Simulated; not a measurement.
A set of 12 reactions (group exchange), with CCSD(T)/CBS values in kJ/mol:

```json
{"reaction": "`CC(O)[SiH3]` + `C#COC(C)F` → `CC(F)[SiH3]` + `C#COC(C)O`", "ΔE": "-11.7"}
{"reaction": "`NC=C(F)F` + `[AlH3]` → `FC(F)=[CH][AlH2]` + NH₃", "ΔE": "-107.9"}
{"reaction": "`O=[C](O)[GeH3]` + `CC1C=C1F` → `FC1=C[CH]1[GeH3]` + `CC(=O)O`", "ΔE": "-21.8"}
{"reaction": "`[NH2][Ge][O][SiH3]` + `[CH3][SnH2][AlH2]` → `[CH3][SnH]([AlH2])[SiH3]` + `[NH2][Ge][OH]`", "ΔE": "70.5"}
{"reaction": "`[CH3][SnH2][CH3]` + `C[SiH3]` → `C[SiH2][SnH2][CH3]` + CH₄", "ΔE": "-46.5"}
{"reaction": "`[SiH3][Si]1(Cl)CN1` + `C[NH][SnH3]` → `C[NH][SnH2][SiH3]` + `Cl[SiH]1CN1`", "ΔE": "-22.4"}
{"reaction": "`C[SiH](N)CN` + `[SiH3]C(Cl)Cl` → `C[SiH2]C(Cl)Cl` + `NC[SiH2]N`", "ΔE": "-2.0"}
{"reaction": "`[CH3][SnH2][CH3]` + `F[SiH3]` → `[CH3][SnH2][SiH2]F` + CH₄", "ΔE": "-36.9"}
{"reaction": "`OC[SiH]1C[SiH2]1` + `C=[C](C)[AlH2]` → `[AlH2][SiH]1C[SiH2]1` + `C=C(C)CO`", "ΔE": "-78.6"}
{"reaction": "`O=CC=O` + `C[SiH](O)Cl` → `O=CC[SiH](O)Cl` + `C=O`", "ΔE": "7.4"}
{"reaction": "`[SiH3][AlH][Br]` + `[CH2]1[CH2][AlH]1` → `[SiH3][AlH][Al]1[CH2][CH2]1` + HBr", "ΔE": "135.0"}
{"reaction": "`C[Se][SnH3]` + `ClBCl` → `C[Se]B(Cl)Cl` + `[SnH4]`", "ΔE": "6.8"}
```

Computed with an electronic-structure code on PBE0-D4/def2-TZVP structures; ΔE is electronic, products minus reactants. CCSD(T)/CBS is the MP2 limit (def2-TZVPP, def2-QZVPP) plus CCSD(T) − MP2 in def2-TZVPP, frozen cores. This one scheme is used for every species. DFT in def2-TZVPP. B3LYP here is the variant with VWN-RPA as its local correlation; programs differ in this. Elements past krypton have def2 core potentials. For Br, Ge, Se, Sn outer-core shells are correlated without core-valence functions, which leaves a few kJ/mol of doubt a bond. Scalar relativity is left out up to krypton. One conformer a species, not always the lowest. Close contacts that the SMILES don't draw, and that count in the energies: H···Si 1.64 Å in `OC[SiH]1C[SiH2]1`.

(1) Give the mean, mean absolute and largest difference (level minus CCSD(T)/CBS, kJ/mol) for: PBE-D4, r2SCAN-D4, PBE0-D4, ωB97M-V, B2PLYP, B3LYP, HF/def2-TZVPP, MP2/def2-TZVPP, CCSD/def2-TZVPP, CCSD(T)/def2-TZVPP, HF/def2-QZVPP, MP2/def2-QZVPP, SCS-MP2/def2-QZVPP, HF/CBS(def2). (Best estimate.)

The largest T1 diagnostic in the set is 0.017, for `[SiH3][AlH][Al]1[CH2][CH2]1` (customary mark 0.02).

CCSD(T)/CBS is a level of theory with its own doubt, and the functionals carry their triple-zeta basis error, so these figures describe this set and don't rank the functionals.

## Answers

(1) The program gave:
```tsv
level	mean	mean absolute	largest
PBE-D4	-6.2	9.9	-30.0
r2SCAN-D4	-3.8	4.8	-11.9
PBE0-D4	-4.5	6.9	-15.6
ωB97M-V	2.6	4.0	17.3
B2PLYP	1.8	2.7	7.5
B3LYP	2.0	4.5	10.5
HF/def2-TZVPP	8.9	9.8	29.8
MP2/def2-TZVPP	0.3	3.7	-11.3
CCSD/def2-TZVPP	1.6	2.7	8.2
CCSD(T)/def2-TZVPP	0.1	3.0	-9.5
HF/def2-QZVPP	9.5	10.3	32.0
MP2/def2-QZVPP	0.4	3.4	11.0
SCS-MP2/def2-QZVPP	3.0	3.5	11.6
HF/CBS(def2)	9.5	10.4	32.2
```

Wall-clock times of runs on species here (2 to 15 atoms): PBE-D4/def2-TZVPP single point (46 runs), 0.3 to 7 s each on 2 to 4 threads, plus one NVIDIA H100 GPU for one of the runs; r2SCAN-D4/def2-TZVPP single point (46 runs), 0.6 to 13 s each on 2 to 4 threads, plus one NVIDIA H100 GPU for one of the runs; B97M-V/def2-TZVPP single point (35 runs), 1 to 22 s each on 2 to 4 threads; wB97M-V/def2-TZVPP single point (46 runs), 0.9 to 31 s each on 2 to 4 threads, plus one NVIDIA H100 GPU for one of the runs; PBE0-D4/def2-TZVP relaxation (46 runs), 0.85 s to 3.8 min each on 2 to 4 threads, plus one NVIDIA H100 GPU for one of the runs; PBE0-D4/def2-TZVP vibrational analysis (35 runs), 1.7 s to 6.6 min each on 2 to 4 threads. They ran on various AMD EPYC, Arm Neoverse and Intel Xeon processors (where recorded). Some hosts and some GPUs were shared, and the program was a development build.
